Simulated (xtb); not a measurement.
xtb input (GFN2-xTB):

```bash
xtb mol.xyz --gfn 2 --sp --chrg 1 --uhf 0
```
mol.xyz:
```
2

N     -0.00000000    -0.00000000    -0.56338702
O      0.00000000     0.00000000     0.49296364
```

End of the output:

```
         :::::::::::::::::::::::::::::::::::::::::::::::::::::
         ::                     SUMMARY                     ::
         :::::::::::::::::::::::::::::::::::::::::::::::::::::
         :: total energy              -6.292935264813 Eh    ::
         :: gradient norm              0.018899291975 Eh/a0 ::
         :: HOMO-LUMO gap              4.803699208809 eV    ::
         ::.................................................::
         :: SCC energy                -6.362648563278 Eh    ::
         :: -> isotropic ES            0.212993643749 Eh    ::
         :: -> anisotropic ES         -0.010179856553 Eh    ::
         :: -> anisotropic XC          0.018054483859 Eh    ::
         :: -> dispersion             -0.000146986499 Eh    ::
         :: repulsion energy           0.069713298466 Eh    ::
         :: add. restraining           0.000000000000 Eh    ::
         :: total charge               1.000000000000 e     ::
         :::::::::::::::::::::::::::::::::::::::::::::::::::::

           -------------------------------------------------
          |                Property Printout                |
           -------------------------------------------------

    * Orbital Energies and Occupations

         #    Occupation            Energy/Eh            Energy/eV
      -------------------------------------------------------------
         1        2.0000           -1.2368599             -33.6567
         2        2.0000           -1.0707843             -29.1375
         3        2.0000           -1.0661375             -29.0111
         4        2.0000           -1.0661375             -29.0111
         5        2.0000           -0.8909654             -24.2444 (HOMO)
         6                         -0.7144327             -19.4407 (LUMO)
         7                         -0.7144327             -19.4407
         8                          0.4596708              12.5083
      -------------------------------------------------------------
                  HL-Gap            0.1765327 Eh            4.8037 eV
             Fermi-level           -0.8026991 Eh          -21.8426 eV

     #   Z          covCN         q      C6AA      α(0)
     1   7 N        0.923     0.597    12.932     5.196
     2   8 O        0.923     0.403    10.654     4.377

 Mol. C6AA /au·bohr⁶  :         46.995068
 Mol. C8AA /au·bohr⁸  :        994.218479
 Mol. α(0) /au        :          9.573609

Wiberg/Mayer (AO) data.
largest (>0.10) Wiberg bond orders for each atom

 ---------------------------------------------------------------------------
     #   Z sym  total        # sym  WBO       # sym  WBO       # sym  WBO
 ---------------------------------------------------------------------------
     1   7 N    2.880 --     2 O    2.880
     2   8 O    2.880 --     1 N    2.880
 ---------------------------------------------------------------------------

Topologies differ in total number of bonds
Writing topology from bond orders to xtbtopo.mol
Note: The following floating-point exceptions are signalling: IEEE_DENORMAL
normal termination of xtb

molecular dipole:
                 x           y           z       tot (Debye)
 q only:        0.000       0.000      -0.260
   full:        0.000      -0.000      -0.029       0.074
molecular quadrupole (traceless):
                xx          xy          yy          xz          yz          zz
 q only:       -0.513       0.000      -0.513       0.000       0.000       1.026
  q+dip:       -0.262       0.000      -0.262      -0.000       0.000       0.524
   full:        0.381      -0.000       0.381      -0.000       0.000      -0.761

           -------------------------------------------------
          | TOTAL ENERGY               -6.292935264813 Eh   |
          | GRADIENT NORM               0.018899291975 Eh/α |
          | HOMO-LUMO GAP               4.803699208809 eV   |
           -------------------------------------------------

------------------------------------------------------------------------
------------------------------------------------------------------------
 total:
 SCF:
```
